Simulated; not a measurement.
`C[O][Y]([CH3])[Cl]` + NH₃ → `C[O][Y]([NH2])[Cl]` + CH₄ at 400 K and 1 bar (ligand exchange at a Y–C bond).

Isolated molecules relaxed with PBE0-D4/def2-TZVP; ΔE leaves out vibrations. CCSD(T)/CBS adds triple-zeta CCSD(T) − MP2 to the extrapolated MP2 energy (def2 sets, frozen cores). This one scheme is used for every species. Elements past krypton have def2 core potentials. For Y outer-core shells are correlated without core-valence functions, which leaves a few kJ/mol of doubt a bond. One conformer a species, not always the lowest.

| species | CCSD(T)/CBS energy (Eh) | H − E (kJ/mol) | S (J/(mol·K)) |
| --- | --- | --- | --- |
| `C[O][Y]([CH3])[Cl]` | -653.05238 | 239.0 | 479.7 |
| NH₃ | -56.50880 | 104.2 | 203.1 |
| `C[O][Y]([NH2])[Cl]` | -669.14799 | 213.3 | 458.1 |
| CH₄ | -40.46206 | 131.3 | 197.2 |

H − E and S are ideal-gas, rigid-rotor, harmonic terms from PBE0-D4/def2-TZVP, for one conformer and one mirror image of each species. 1 Eh = 2625.50 kJ/mol, R = 8.31446 J/(mol·K).

Question: By hand: ΔE, ΔH, ΔS and ΔG.

Answer: ΔE = (-669.14799) + (-40.46206) − (-653.05238) − (-56.50880) = -0.04887 Eh = -128.3 kJ/mol. Δ(H − E) = 213.3 + 131.3 − 239.0 − 104.2 = 1.4, so ΔH = -126.9 kJ/mol. ΔS = 458.1 + 197.2 − 479.7 − 203.1 = -27.5 J/(mol·K). ΔG = -126.9 − 400 × (-27.5)/1000 = -115.9 kJ/mol.

Question: By hand: the equilibrium constant, and the temperature at which ΔG would vanish if ΔH and ΔS stayed fixed.

Answer: log₁₀ K = −ΔG/(RT ln 10) = 15.1. ΔG = 0 at ΔH/ΔS = 4615 K, far beyond where these terms or the molecules hold.

ΔH outweighs TΔS. A doubt of 5 kJ/mol in ΔE shifts log₁₀ K by 0.7 here. Other conformers and mirror images would add mixing entropy, several J/(mol·K) or more a flexible species. Modes under 60 cm⁻¹, often nearly free rotors, make the harmonic entropy too high. These are equilibria of isolated gas molecules and say nothing of rates. Largest T1 diagnostic: 0.013 (customary marks: 0.02 for closed shells, 0.045 for open ones).

Wall-clock times of runs on species here (4 to 11 atoms): PBE0-D4/def2-TZVP relaxation (4 runs), 0.85 s to 6.6 min each; PBE0-D4/def2-TZVP vibrational analysis (4 runs), 1.7 s to 9.1 min each. They ran on 2 to 4 threads of AMD EPYC 7R13 or AMD EPYC 9R45 (where recorded). Some hosts were shared with other jobs. The program was a development build.
